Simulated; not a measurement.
Mulliken charges of `FC(F)(F)SC(F)(F)F` from B3LYP/def2-TZVPP (PBE0-D4/def2-TZVP geometry).

| atom | x (Å) | y (Å) | z (Å) | charge (e) |
| --- | --- | --- | --- | --- |
| F1 | 1.585 | -0.687 | 0.856 | -0.146 |
| C2 | 1.214 | -0.574 | -0.412 | 0.454 |
| F3 | 0.569 | -1.683 | -0.745 | -0.146 |
| F4 | 2.307 | -0.476 | -1.165 | -0.152 |
| S5 | 0.254 | 0.936 | -0.742 | -0.022 |
| C6 | -1.174 | 0.641 | 0.346 | 0.454 |
| F7 | -1.857 | -0.449 | 0.025 | -0.146 |
| F8 | -1.968 | 1.698 | 0.192 | -0.152 |
| F9 | -0.841 | 0.548 | 1.627 | -0.146 |

Task: By hand: the dipole of these point charges (1 e Å = 4.8032 D).

Result: Σ q r = (0.040, 0.156, -0.123) e Å, of length 0.203 e Å = 0.98 D.

Task: How does the dipole of the full density compare? (Estimate.)

Result: The calculation gave: (0.029, 0.114, -0.089) e Å, 0.71 D; the point charges give 1.38 times that, at 0° from its direction.

Point charges leave out the atoms' own dipoles, such as those of lone pairs, and Mulliken's split depends on the basis, so the two needn't agree.

B3LYP here is the variant with VWN-RPA as its local correlation; programs differ in this.

Wall-clock times of runs on this molecule (9 atoms): PBE0-D4/def2-TZVPP single point, 3.7 s; PBE0-D4/def2-TZVP relaxation, 17 s; PBE0-D4/def2-TZVP vibrational analysis, 2.6 min. They ran on one NVIDIA H100 GPU, with 2 threads of AMD EPYC 7R13. The hosts and some GPUs were shared, and the program was a development build.
